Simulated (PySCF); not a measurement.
Ga(H)2(F)(AsH3) (AsFGaH₅), SMILES [AsH3].[F][GaH2] (of its parts, which are bonded in the computed structure), neutral, multiplicity 1. Atoms are numbered in the order given.

```xyz
8

Ga     0.3513    -1.2795     0.0000
H      0.9754    -1.5168     1.4180
H      0.9754    -1.5168    -1.4180
F     -1.4406    -1.2633     0.0000
As     0.0258     1.4423     0.0000
H     -0.8569     1.9250     1.1322
H     -0.8569     1.9250    -1.1322
H      0.9867     2.6202     0.0000
```
Charge 0, spin multiplicity 1.

Geometry: B3LYP-D3(BJ)/def2-SVP. The structure was generated by enumeration; whether it is a known compound was not checked.

These are HF/def2-TZVPD (PySCF) values and carry that method's errors.

Mulliken values depend strongly on the basis, most of all with diffuse functions as here. ESP charges are fitted to the potential on shells at 1.4 to 2.0 van der Waals radii. Atomic charges (e):

```json
[
 {"atom": "Ga1", "Mulliken": "0.91", "meta-Löwdin": "0.65", "ESP fit": "0.79", "IAO": "0.79"},
 {"atom": "H2", "Mulliken": "-0.24", "meta-Löwdin": "-0.14", "ESP fit": "-0.25", "IAO": "-0.21"},
 {"atom": "H3", "Mulliken": "-0.24", "meta-Löwdin": "-0.14", "ESP fit": "-0.25", "IAO": "-0.21"},
 {"atom": "F4", "Mulliken": "-0.55", "meta-Löwdin": "-0.64", "ESP fit": "-0.48", "IAO": "-0.66"},
 {"atom": "As5", "Mulliken": "-0.51", "meta-Löwdin": "0.34", "ESP fit": "0.05", "IAO": "0.42"},
 {"atom": "H6", "Mulliken": "0.22", "meta-Löwdin": "-0.02", "ESP fit": "0.06", "IAO": "-0.04"},
 {"atom": "H7", "Mulliken": "0.22", "meta-Löwdin": "-0.02", "ESP fit": "0.06", "IAO": "-0.04"},
 {"atom": "H8", "Mulliken": "0.20", "meta-Löwdin": "-0.03", "ESP fit": "0.03", "IAO": "-0.05"}
]
```
